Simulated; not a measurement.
Values are calculated unless marked as measured or tabulated.
O, 8 electrons, occupied as [He] 2s2 2p4 (the NIST ground configuration). Level of theory: scalar-relativistic Kohn-Sham, SCAN, spin-polarised, spherical densities, finite nucleus; open shells are filled with parallel spins first; meta-GGA in the generalised Kohn-Sham scheme; Fermi nuclear charge, rms radius 2.6991 fm (a radial shooting solver on a logarithmic mesh with Libxc functionals).

Normalised radial functions P(r) = r R(r), r in bohr:

```
   r/bohr * 1s up, o 2s up, + 2p up (the largest magnitude, 2.01, reaches the edge; | marks zero, & curves that meet)
 0.006289                             +o *
 0.006978                             +o  *
 0.007805                             +o  *
 0.008661                             +o   *
 0.009687                             +o   *
  0.01075                             +o    *
  0.01193                             +o    *
  0.01334                             + o    *
   0.0148                             + o     *
  0.01642                             + o     *
  0.01837                             + o      *
  0.02038                             + o       *
   0.0228                             +  o       *
   0.0253                             +  o        *
  0.02807                             +  o         *
   0.0314                             +  o          *
  0.03484                             +   o          *
  0.03866                             +   o           *
  0.04324                             +   o             *
  0.04798                             +   o              *
  0.05367                             +    o              *
  0.05955                             |+   o               *
  0.06607                             |+   o                 *
  0.07391                             |+   o                  *
  0.08201                             |+    o                  *
  0.09172                             |+    o                   *
   0.1018                             |+    o                   *
   0.1129                             | +   o                    *
   0.1263                             | +   o                    *
   0.1402                             | +  o                     *
   0.1555                             |  + o                     *
    0.174                             |  +o                     *
    0.193                             |   &                    *
   0.2159                             |  o+                  *
   0.2396                             | o  +                *
   0.2658                             o     +             *
   0.2973                            o|     +          *
   0.3299                           o |      +       *
   0.3661                         o   |       +    *
   0.4094                       o     |        +*
   0.4543                      o      |       *+
   0.5082                    o        |     *   +
   0.5638                   o         |    *     +
   0.6256                  o          |  *       +
   0.6998                 o           | *        +
   0.7765                o            |*          +
   0.8685                o            |*          +
   0.9637                o            |*         +
    1.069                 o           *          +
    1.196                  o          *         +
    1.327                   o         *         +
    1.473                    o        *        +
    1.647                     o       *       +
    1.828                       o     *      +
    2.044                        o    *     +
    2.268                         o   *    +
    2.517                          o  *   +
    2.815                           o *  +
    3.124                            o* +
    3.466                            o* +
    3.877                             &+
    4.302                             &+
    4.812                             &+
    5.339                             &
```

1s up: eigenvalue -520.50 eV, 0 radial nodes, <r> = 0.200 bohr, 90 % of the charge inside 0.357 bohr. 2s up: eigenvalue -27.066 eV, 1 radial node at r = 0.277 bohr, <r> = 1.12 bohr, 90 % of the charge inside 1.80 bohr. 2p up: eigenvalue -10.973 eV, 0 radial nodes, <r> = 1.21 bohr, 90 % of the charge inside 2.10 bohr.

Time and hardware: the calculation behind this took 3.6 s of wall time on one thread (processor not recorded).
